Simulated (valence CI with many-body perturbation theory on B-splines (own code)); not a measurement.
**Energy levels of Db24+**

Computed by valence CI with perturbative core correlation (CI+MBPT): three valence electrons over a frozen Dirac-Fock core [Xe] 4f14 5d10, radial functions for each j: 7 s, 7 p, 7 d, 7 f, 4 g, 2 h, with the one-electron correlation potential Σ1, the two-electron term Σ2, the three-electron term Σ3, Breit, model QED; selected CI, second order for the rest, scaled by the run's own slope (own B-spline code, finite nucleus).

No measured levels were compared; by estimate terms of the open shell hold to a few per cent of their energy, and close levels can change places; configurations with another count of f electrons can be misplaced by thousands of cm⁻¹. Excitations out of the core, of the other parity, are not computed and may begin above about 134 eV (a cautious bound); beyond it only levels of the ground parity were kept, without lifetimes. The start configuration was taken from a lighter ion of the sequence.

Levels 91 to 135 of 198, with energies above the lowest level, (5f5/2 6s^2) J=5/2. "Leading %" is the weight of the configuration and term that name the level; weights of strongly mixed levels are sums over their largest components and can fall short. In the jj column 3d3/2^4 stands for four electrons in 3d with j = 3/2.

```csv
No.,Configuration,Term,J,E (cm⁻¹),Leading %,g,Second component,Leading jj
91,5f²6p,⁴P°,1/2,430120,46,1.718,29 % 5f²6p ⁴D°,5f5/2 5f7/2 6p1/2 (100 %)
92,5f²6p,²F°,5/2,432120,29,1.092,18 % 5f²6p ⁴D°,5f5/2 5f7/2 6p1/2 (94 %)
93,5f²6p,⁴D°,3/2,444290,40,1.304,27 % 5f²6p ²P°,5f5/2 5f7/2 6p1/2 (98 %)
94,5f²6p,²F°,7/2,451980,33,1.191,32 % 5f²6p ⁴D°,5f7/2^2 6p1/2 (100 %)
95,5f²6p,²H°,11/2,454060,43,1.081,28 % 5f²6p ²I°,5f7/2^2 6p1/2 (73 %)
96,5f²6p,²G°,9/2,457690,34,1.083,29 % 5f²6p ²H°,5f7/2^2 6p1/2 (99 %)
97,5f²6p,²I°,13/2,459560,36,1.057,33 % 5f²6p ²K°,5f7/2^2 6p1/2 (86 %)
98,5f²6p,²P°,3/2,474140,30,1.364,21 % 5f²6p ⁴P°,5f7/2^2 6p1/2 (97 %)
99,5f²6p,²F°,5/2,477120,37,1.108,30 % 5f²6p ²D°,5f7/2^2 6p1/2 (97 %)
100,5f²6p,²P°,1/2,519960,83,0.662,12 % 5f²6p ⁴D°,5f7/2^2 6p1/2 (92 %)
101,6s6p²,⁴P,1/2,599890,53,2.122,30 % 6s6p² ²S,6s 6p1/2^2 (99 %)
102,5f6p²,²F°,5/2,657990,40,0.852,31 % 5f6p² ⁴G°,5f5/2 6p1/2^2 (99 %)
103,6s²6p,²P°,3/2,688670,98,1.333,,6s^2 6p3/2 (98 %)
104,5f6s6p,⁴F,7/2,705000,41,1.135,26 % 5f6s6p ⁴G,5f5/2 6s 6p3/2 (98 %)
105,5f6p²,²F°,7/2,705800,35,1.143,17 % 5f6p² ⁴D°,5f7/2 6p1/2^2 (99 %)
106,5f6s6p,⁴F,5/2,706610,48,1.042,23 % 5f6s6p ⁴D,5f5/2 6s 6p3/2 (100 %)
107,5f6s6p,⁴D,3/2,713010,61,0.914,32 % 5f6s6p ⁴F,5f5/2 6s 6p3/2 (100 %)
108,5f6s6p,⁴G,9/2,717750,51,1.180,31 % 5f6s6p ²G,5f5/2 6s 6p3/2 (90 %)
109,5f6s6p,⁴D,1/2,718570,100,-0.006,,5f5/2 6s 6p3/2 (100 %)
110,5f6s6p,²F,5/2,740930,63,0.946,22 % 5f6s6p ⁴D,5f5/2 6s 6p3/2 (86 %)
111,5f6s6p,⁴G,11/2,750830,100,1.271,,5f7/2 6s 6p3/2 (100 %)
112,5f6s6p,²F,7/2,751090,43,1.121,27 % 5f6s6p ²G,5f7/2 6s 6p3/2 (66 %)
113,5f6s6p,²G,9/2,753180,50,1.217,48 % 5f6s6p ⁴F,5f7/2 6s 6p3/2 (90 %)
114,5f6s6p,²G,7/2,753600,55,1.037,15 % 5f6s6p ⁴D,5f5/2 6s 6p3/2 (66 %)
115,5f6s6p,²D,3/2,756310,64,0.812,19 % 5f6s6p ⁴D,5f5/2 6s 6p3/2 (86 %)
116,5f²6p,⁴H°,7/2,760980,36,0.867,22 % 5f²6p ²G°,5f5/2^2 6p3/2 (99 %)
117,5f²6p,⁴H°,9/2,763230,33,0.915,29 % 5f²6p ²H°,5f5/2^2 6p3/2 (96 %)
118,5f6s6p,²F,5/2,763620,42,1.074,40 % 5f6s6p ²D,5f7/2 6s 6p3/2 (86 %)
119,5f²6p,⁴G°,5/2,773800,73,0.671,19 % 5f²6p ²F°,5f5/2^2 6p3/2 (99 %)
120,5f²6p,²I°,11/2,774070,33,1.004,32 % 5f²6p ⁴I°,5f5/2^2 6p3/2 (94 %)
121,5f²6p,⁴D°,1/2,776070,70,0.230,26 % 5f²6p ²P°,5f5/2^2 6p3/2 (97 %)
122,5f²6p,⁴F°,3/2,776480,33,0.866,26 % 5f²6p ⁴D°,5f5/2^2 6p3/2 (95 %)
123,5f6s6p,²D,3/2,777120,91,0.825,8 % 5f6s6p ⁴D,5f7/2 6s 6p3/2 (87 %)
124,5f²6p,⁴G°,7/2,786300,28,1.005,23 % 5f²6p ²G°,5f5/2^2 6p3/2 (92 %)
125,5f6s6p,²F,7/2,787010,65,1.112,16 % 5f6s6p ²G,5f7/2 6s 6p3/2 (98 %)
126,5f²6p,⁴F°,5/2,787810,39,0.983,12 % 5f²6p ²D°,5f5/2^2 6p3/2 (86 %)
127,5f6s6p,²G,9/2,794540,81,1.129,13 % 5f6s6p ⁴G,5f7/2 6s 6p3/2 (98 %)
128,5f6s6p,²D,5/2,799840,77,1.178,9 % 5f6s6p ⁴D,5f7/2 6s 6p3/2 (98 %)
129,5f²6p,⁴G°,9/2,801350,41,1.050,30 % 5f²6p ²H°,5f5/2 5f7/2 6p3/2 (99 %)
130,5f²6p,⁴H°,11/2,802430,36,1.078,30 % 5f²6p ²H°,5f5/2 5f7/2 6p3/2 (96 %)
131,5f²6p,⁴I°,13/2,807900,67,1.118,16 % 5f²6p ⁴H°,5f5/2 5f7/2 6p3/2 (96 %)
132,5f²6p,⁴D°,3/2,811140,58,1.036,36 % 5f²6p ²D°,5f5/2 5f7/2 6p3/2 (92 %)
133,5f²6p,⁴G°,7/2,811560,39,1.043,26 % 5f²6p ⁴F°,5f5/2 5f7/2 6p3/2 (99 %)
134,5f²6p,⁴G°,11/2,813120,39,1.113,28 % 5f²6p ²I°,5f5/2 5f7/2 6p3/2 (91 %)
135,5f²6p,²G°,7/2,813510,33,1.083,30 % 5f²6p ²F°,5f5/2 5f7/2 6p3/2 (96 %)
```

Where two levels of one J and parity lie close, their mixing, g and order are uncertain.

Time and hardware: the calculation behind this took 1.8 min on one thread of Intel Xeon at 2.3 GHz. The host was shared, so the time is rough.
